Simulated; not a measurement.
Born–Oppenheimer molecular dynamics of C$_{2}$H$_{9}$BS (13 atoms, charge 0, multiplicity 1). It starts from a rough guess of a transition structure, not a stationary point.

Theory: UKS BHLYP-D4/STO-3G.

| Item | Value |
| --- | --- |
| ensemble | NVE (velocity Verlet) |
| time step | 0.5 fs |
| steps asked | 150 |
| starting velocities drawn for | 300 K |
| seed | 781355 |

Frames 5 fs apart, positions in Å, forces in eV/Å.

Velocities at 5 fs (Å/ps):

```
B -9.83 3.64 4.79
H 4.31 65.03 -36.79
C -4.98 0.38 -0.76
C 5.25 0.52 3.17
H -60.14 47.46 -0.53
S 4.30 -5.20 -2.41
H 3.67 -26.10 10.79
H 9.09 -17.48 -0.69
H 11.24 17.33 12.61
H 11.75 2.73 8.10
H -10.32 -2.74 -0.90
H 6.59 13.39 -4.24
H -10.66 16.05 8.09
```

```xyz
13
Properties=species:S:1:pos:R:3:forces:R:3 time_fs=5 energy_less_start_eV=-0.516 T=664
B -0.002 -0.101 0.170 0.33 -1.58 1.03
H -0.147 -1.302 0.791 0.55 1.27 -0.82
C -0.061 -0.386 -1.405 0.05 -0.31 0.39
C 1.237 0.684 0.883 -0.87 0.40 -0.90
H -1.137 -0.761 1.041 -1.21 1.58 0.10
S -1.877 0.624 0.895 1.17 -1.58 -0.58
H -0.138 0.561 -1.944 0.07 -0.28 -0.31
H 0.815 -0.964 -1.767 -0.35 0.76 0.39
H -0.917 -1.021 -1.645 -0.15 0.31 -0.19
H 1.121 0.773 1.968 0.12 0.06 -0.22
H 2.196 0.208 0.664 -0.23 -0.44 0.18
H 1.352 1.689 0.442 -0.34 -0.24 0.46
H -2.726 0.241 -0.114 0.86 0.05 0.46
13
Properties=species:S:1:pos:R:3:forces:R:3 time_fs=10 energy_less_start_eV=-0.858 T=908
B -0.029 -0.089 0.191 3.22 3.23 -2.49
H -0.067 -1.042 0.624 -0.41 -4.59 2.56
C -0.075 -0.388 -1.397 -1.83 2.13 0.27
C 1.247 0.698 0.888 -1.30 -0.36 -0.97
H -1.601 -0.556 1.127 -0.35 -6.32 2.32
S -1.854 0.601 0.882 -0.19 6.41 -0.59
H -0.118 0.528 -2.011 0.08 -0.52 0.08
H 0.781 -0.947 -1.704 0.86 -0.56 -0.12
H -0.973 -0.982 -1.636 0.48 0.17 -0.08
H 1.188 0.788 1.972 -0.17 -0.13 0.09
H 2.161 0.128 0.662 -0.40 0.19 -0.01
H 1.363 1.692 0.491 0.34 0.60 -0.17
H -2.720 0.304 -0.074 -0.32 -0.25 -0.91
13
Properties=species:S:1:pos:R:3:forces:R:3 time_fs=15 energy_less_start_eV=-0.912 T=944
B 0.003 -0.062 0.187 0.06 -4.45 1.85
H -0.017 -1.266 0.750 -0.11 3.21 -1.31
C -0.106 -0.362 -1.384 1.80 -0.07 -0.30
C 1.232 0.713 0.876 -0.57 1.32 -0.20
H -2.222 -0.871 1.495 1.17 5.05 -1.80
S -1.832 0.594 0.870 -1.83 -5.15 1.59
H -0.087 0.456 -2.094 0.04 0.65 0.06
H 0.815 -0.968 -1.626 -1.37 0.56 0.19
H -0.979 -0.942 -1.653 -0.21 -0.51 0.08
H 1.216 0.774 1.972 -0.45 -0.20 -0.26
H 2.076 0.072 0.652 0.58 0.20 -0.27
H 1.434 1.754 0.535 0.01 -0.96 -0.04
H -2.709 0.335 -0.166 0.87 0.35 0.41
13
Properties=species:S:1:pos:R:3:forces:R:3 time_fs=20 energy_less_start_eV=-1.735 T=1517
B 0.040 -0.107 0.210 -0.80 3.50 -2.19
H 0.003 -1.030 0.707 -0.02 -4.59 2.13
C -0.122 -0.328 -1.375 -1.16 0.31 -0.35
C 1.209 0.740 0.858 0.84 -1.59 -0.11
H -2.611 -0.265 1.538 0.07 -1.12 0.53
S -1.821 0.559 0.869 0.18 2.17 -0.20
H -0.047 0.480 -2.135 -0.23 -0.22 1.07
H 0.705 -0.959 -1.550 1.51 -0.98 -0.72
H -0.987 -0.973 -1.647 0.42 0.76 0.31
H 1.152 0.722 1.942 -0.01 0.21 0.20
H 2.066 0.086 0.603 -0.19 0.47 0.34
H 1.510 1.713 0.538 -0.38 1.06 -0.47
H -2.558 0.426 -0.229 -0.22 0.02 -0.54
13
Properties=species:S:1:pos:R:3:forces:R:3 time_fs=25 energy_less_start_eV=-0.937 T=960
B 0.062 -0.134 0.213 0.09 -4.02 1.45
H 0.033 -1.266 0.854 0.30 2.56 -1.89
C -0.136 -0.301 -1.367 2.26 -2.31 1.11
C 1.198 0.754 0.839 0.35 0.85 0.14
H -3.023 0.305 1.663 2.88 -0.26 -1.68
S -1.809 0.532 0.865 -3.49 1.69 0.60
H -0.050 0.541 -2.022 -0.09 0.76 -0.32
H 0.725 -1.016 -1.588 -1.09 1.40 -0.06
H -0.987 -0.906 -1.601 -0.97 -0.07 -0.42
H 1.085 0.719 1.927 0.37 0.55 -0.18
H 2.075 0.165 0.608 0.61 -0.35 0.13
H 1.472 1.775 0.479 -1.02 -0.81 0.40
H -2.417 0.532 -0.348 -0.19 0.00 0.72
13
Properties=species:S:1:pos:R:3:forces:R:3 time_fs=30 energy_less_start_eV=-1.301 T=1211
B 0.087 -0.219 0.234 1.24 1.39 -0.99
H 0.112 -1.201 0.734 -0.14 -2.21 1.12
C -0.129 -0.302 -1.345 -2.67 1.88 0.16
C 1.196 0.768 0.822 0.03 -1.53 0.64
H -3.028 0.655 1.599 2.10 -0.70 -1.08
S -1.813 0.523 0.862 -2.16 1.38 0.75
H -0.082 0.679 -1.886 -0.03 -1.06 0.64
H 0.662 -0.903 -1.690 1.31 -1.11 -0.86
H -1.100 -0.791 -1.616 1.21 0.35 0.08
H 1.091 0.829 1.901 0.09 0.10 0.25
H 2.152 0.228 0.655 -0.49 0.74 -0.08
H 1.248 1.772 0.454 0.11 0.64 -0.65
H -2.341 0.642 -0.354 -0.59 0.13 0.00
13
Properties=species:S:1:pos:R:3:forces:R:3 time_fs=35 energy_less_start_eV=-1.349 T=1243
B 0.138 -0.295 0.244 1.48 -2.76 1.06
H 0.166 -1.437 0.755 -0.38 2.20 -0.60
C -0.142 -0.287 -1.319 1.99 -0.52 -0.52
C 1.189 0.770 0.817 -1.35 1.33 0.38
H -2.884 0.970 1.504 -0.34 0.14 0.96
S -1.823 0.519 0.856 -0.23 0.01 -1.19
H -0.111 0.712 -1.687 0.23 1.10 -0.57
H 0.676 -0.861 -1.876 -1.39 0.87 1.18
H -1.081 -0.667 -1.643 -0.99 -0.94 -0.18
H 1.120 0.962 1.898 -0.21 -0.38 -0.28
H 2.196 0.405 0.670 0.45 0.06 -0.53
H 1.032 1.775 0.345 0.68 -1.11 0.22
H -2.376 0.777 -0.337 0.05 -0.02 0.07
13
Properties=species:S:1:pos:R:3:forces:R:3 time_fs=40 energy_less_start_eV=-1.039 T=1030
B 0.218 -0.401 0.263 0.57 0.39 -0.35
H 0.149 -1.457 0.768 -0.10 0.32 0.17
C -0.144 -0.266 -1.301 -2.02 1.75 0.45
C 1.167 0.783 0.817 0.95 -1.12 -0.74
H -2.897 1.257 1.645 3.27 -2.02 -1.81
S -1.833 0.518 0.842 -3.90 1.90 1.80
H -0.107 0.825 -1.553 -0.21 -1.25 -0.11
H 0.558 -0.742 -1.926 1.59 -0.85 -0.74
H -1.127 -0.672 -1.659 0.94 0.45 0.80
H 1.105 1.025 1.870 -0.20 -0.09 0.31
H 2.247 0.618 0.595 -0.85 -0.42 0.23
H 0.935 1.651 0.236 -0.29 1.06 -0.10
H -2.411 0.910 -0.309 0.25 -0.11 0.09
13
Properties=species:S:1:pos:R:3:forces:R:3 time_fs=45 energy_less_start_eV=-1.089 T=1064
B 0.312 -0.489 0.269 -1.34 1.69 -0.38
H 0.080 -1.494 0.873 0.56 0.66 -0.58
C -0.156 -0.231 -1.280 3.20 -2.44 0.21
C 1.153 0.786 0.804 -0.67 0.32 -0.83
H -2.401 1.312 1.599 -2.24 3.77 3.41
S -1.862 0.523 0.833 1.99 -4.38 -2.94
H -0.138 0.812 -1.478 -0.20 1.13 -0.38
H 0.605 -0.697 -1.983 -1.05 0.62 1.01
H -1.097 -0.646 -1.551 -1.09 -0.47 -0.23
H 1.049 1.050 1.865 0.11 -0.27 -0.39
H 2.200 0.737 0.549 0.75 -0.52 0.25
H 0.815 1.641 0.177 0.09 -0.43 1.00
H -2.401 1.031 -0.272 -0.11 0.32 -0.12
13
Properties=species:S:1:pos:R:3:forces:R:3 time_fs=50 energy_less_start_eV=-0.567 T=700
B 0.380 -0.525 0.260 -2.36 1.36 0.42
H 0.120 -1.536 0.926 0.90 1.47 -1.37
C -0.136 -0.224 -1.251 -1.18 -0.22 0.57
C 1.136 0.786 0.776 1.01 -0.99 0.61
H -2.131 1.693 1.847 0.84 -3.60 -3.34
S -1.887 0.514 0.818 -1.46 3.37 3.35
H -0.212 0.872 -1.454 0.17 -1.17 0.33
H 0.568 -0.606 -1.957 0.55 -0.64 -1.00
H -1.146 -0.662 -1.449 1.22 0.16 -0.15
H 1.012 1.017 1.826 0.20 -0.37 0.53
H 2.221 0.748 0.568 -0.55 0.15 0.03
H 0.694 1.621 0.267 0.26 0.59 -0.54
H -2.393 1.204 -0.244 0.39 -0.12 0.57
13
Properties=species:S:1:pos:R:3:forces:R:3 time_fs=55 energy_less_start_eV=-1.095 T=1071
B 0.403 -0.511 0.245 -1.19 2.82 -1.18
H 0.320 -1.477 0.821 0.02 -1.25 0.49
C -0.117 -0.235 -1.218 1.38 -2.00 -1.78
C 1.129 0.775 0.761 -0.10 0.65 1.85
H -1.702 1.476 1.535 1.30 4.76 4.13
S -1.921 0.521 0.823 -1.34 -5.00 -2.74
H -0.259 0.809 -1.387 0.11 0.91 -0.19
H 0.564 -0.602 -2.030 -0.50 0.30 0.97
H -1.060 -0.699 -1.401 -0.85 -0.69 -0.39
H 1.021 0.903 1.849 0.14 -0.05 -0.29
H 2.198 0.777 0.584 0.31 0.01 -0.39
H 0.666 1.661 0.300 0.71 -0.31 0.11
H -2.314 1.367 -0.129 0.03 -0.13 -0.61
13
Properties=species:S:1:pos:R:3:forces:R:3 time_fs=60 energy_less_start_eV=-0.669 T=772
B 0.402 -0.447 0.210 -0.14 -3.48 1.88
H 0.497 -1.595 0.784 -0.49 2.81 -1.29
C -0.093 -0.272 -1.212 -1.88 0.15 -2.73
C 1.128 0.773 0.778 1.50 0.93 0.72
H -1.127 1.596 1.574 -2.81 -3.39 -1.84
S -1.961 0.516 0.825 2.80 3.86 2.75
H -0.273 0.809 -1.352 -0.07 -0.79 -0.50
H 0.555 -0.587 -2.023 0.74 -0.13 0.08
H -1.035 -0.821 -1.415 0.57 0.48 0.12
H 1.062 0.784 1.856 0.11 0.53 0.42
H 2.197 0.796 0.531 -0.11 -0.56 0.07
H 0.761 1.691 0.336 -0.26 0.32 0.33
H -2.215 1.481 -0.104 0.05 -0.73 0.00
```

Of the whole run (75 fs, mean temperature of the second half 968 K): The conserved energy stayed within 0.98 meV per atom of its start (net change -0.41 meV per atom), so the integration is sound. The kinetic energy rose, since the run started high on the potential surface and went downhill. It ends in pieces (C2H7B + H2S), so much of that is their flight and rotation, not heat. A run of 0.075 ps of so small a system gives no equilibrium averages. The orbitals were unrestricted but ended closed-shell. Limits of this set-up: minimal basis.

Run time: 5.4 min on 1 thread of Intel(R) Xeon(R) 6975P-C (Granite Rapids), on a shared host, peak memory 0.14 GiB.
